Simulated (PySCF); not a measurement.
Someone meant to run PySCF with CCSD/STO-3G on trichloroethylene (C2HCl3), singlet, geometry from GFN2-xTB.

Here is a job for PySCF.
```python
from pyscf import gto, scf, cc

mol = gto.Mole()
mol.atom = '''
Cl
C  1 1.707903
C  2 1.330525 1 122.410292
Cl 3 1.712634 2 123.796700 1 0.000000
Cl 3 1.716926 2 120.838258 1 -180.000000
H  2 1.077920 3 121.993877 4 -180.000000
'''
mol.basis = 'sto-3g'
mol.verbose = 4
mol.spin = 1
mol.build()

mf = scf.RHF(mol)
mf.kernel()

mycc = cc.CCSD(mf)
mycc.kernel()
print('E(CCSD) = %.10f' % mycc.e_tot)
mf.analyze()
```

The log (banner, timings and long lists left out):

```
Traceback (most recent call last):
  File "input.py", line 15, in <module>
  File "site-packages/pyscf/gto/mole.py", line 2604, in build
  File "site-packages/pyscf/gto/mole.py", line 2392, in nelec
RuntimeError: Electron number 64 and spin 1 are not consistent
Note mol.spin = 2S = Nalpha - Nbeta, not 2S+1
```

Problem. Diagnose this run.

Solution. spin was given the multiplicity 2S+1, but PySCF reads 2S. The program stops before any SCF cycle: `RuntimeError: Electron number 64 and spin 1 are not consistent`. Mend: spin=0.
```diff
 mol.basis = 'sto-3g'
-mol.spin = 1
 mol.build()
```
The mended run converges to -1439.24137 Eh.
